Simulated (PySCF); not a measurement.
# A series of derivatives of CO[SiH]1CCC1

Parent skeleton `[CH3:1][O:2][SiH:3]1[CH2:4][CH2:5][CH2:6]1`; one hydrogen on atom 1 is replaced by X. Hydrogens on one atom are averaged.

- shielding tensors at PBE0/pcSseg-1 (GIAO)
- geometry from GFN2-xTB
- code: PySCF 2.14
- non-relativistic Hamiltonian, single conformer, gas phase, equivalent nuclei averaged

Shifts are taken against calculated references (same method and geometry level): 13C (σref 186.93), 29Si (σref 349.16), 1H (σref 31.72) against TMS; 17O (σref 336.08) vs H2O.

Parent (X = H): C1 53.6, O2 25.8, Si3 2.4, C4/C6 22.6, C5 15.0, H(C1) 3.86, H(Si3) 5.42, H(C4)/H(C6) 1.58, H(C5) 1.80 ppm. Effects are Δδ = δ(X) − δ(H), positive for deshielding.

(1) Order these by the shift of O2, most shielded first.
A. X = SO3H
B. X = SO2CH3
C. X = CH2Cl
D. X = SSiH3
E. X = OCHF2

(2) Order these by the shift of H(Si3), most shielded first.
A. X = SSiH3
B. X = SO2CH3
C. X = CH2Cl
D. X = SO3H
E. X = OCHF2

(3) Order these by the shift of Si3, most shielded first.
A. X = CH2Cl
B. X = SO3H
C. X = OCHF2
D. X = SSiH3
E. X = CN
F. X = SO2CH3

Results:

(1) A (+10.3 ppm), B (+17.2 ppm), C (+27.6 ppm), D (+45.9 ppm), E (+56.0 ppm).

(2) D (-0.24 ppm), B (-0.01 ppm), C (+0.12 ppm), E (+0.35 ppm), A (+0.53 ppm).

(3) B (-29.6 ppm), F (-21.1 ppm), D (-8.9 ppm), A (-5.1 ppm), C (-1.8 ppm), E (+4.6 ppm).

Experimental scales use liquid or dissolved standards, which lie at an offset from isolated H2O (liquid H2O: subtract about 36 ppm).

Cost: 7 timed runs behind this (PBE0/pcSseg-1 NMR shielding; inputs of 16 to 22 atoms) took 31 to 82 s of wall time each (median 60 s), on one thread of Arm Neoverse N1 or Intel Xeon Platinum 8259CL. The hosts were shared, so the times are rough.
